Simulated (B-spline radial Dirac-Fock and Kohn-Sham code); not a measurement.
## The Ds atom: differential elastic cross section for positrons at 517 eV

The computed values come from a radial atomic solver: relativistic (Dirac) partial waves in the static field of the Dirac-Fock atom, without polarisation or absorption potentials.

Input file task.json (cfg lists n, l and occupation; rrms is the nuclear radius in fm):

```json
{"items": [{
  "Z": 110,
  "q": 0,
  "cfg": [[1, 0, 2], [2, 0, 2], [2, 1, 6], [3, 0, 2], [3, 1, 6], [3, 2, 10], [4, 0, 2], [4, 1, 6], [4, 2, 10], [4, 3, 14], [5, 0, 2], [5, 1, 6], [5, 2, 10], [5, 3, 14], [6, 0, 2], [6, 1, 6], [6, 2, 9], [7, 0, 1]],
  "A": 282,
  "rrms": 6.0522,
  "do": "elastic",
  "energies": [[517.0, 1]],
  "theta": [0, 0.5, 1, 2, 4, 8, 12, 16, 24, 32, 45, 60, 75, 90, 105, 120, 135, 150, 165, 180]
}]}
```

Command: `python xray2_run.py task.json out`

| θ (°) | dσ/dΩ (a₀²/sr) |
| --- | --- |
| 0 | 101 |
| 0.5 | 101 |
| 1 | 99.6 |
| 2 | 95.4 |
| 4 | 80.8 |
| 8 | 44.4 |
| 12 | 20.0 |
| 16 | 8.96 |
| 24 | 2.88 |
| 32 | 1.45 |
| 45 | 0.638 |
| 60 | 0.319 |
| 75 | 0.190 |
| 90 | 0.127 |
| 105 | 0.0936 |
| 120 | 0.0739 |
| 135 | 0.0621 |
| 150 | 0.0550 |
| 165 | 0.0513 |
| 180 | 0.0501 |

The total elastic cross section is 12.7 a₀², the first transport cross section 1.82 a₀² and the second, weighted with (3/2) sin²θ, 3.20 a₀². The mean deflection is ⟨1 − cos θ⟩ = 0.144, and 3.9 % of the collisions scatter beyond 90°.
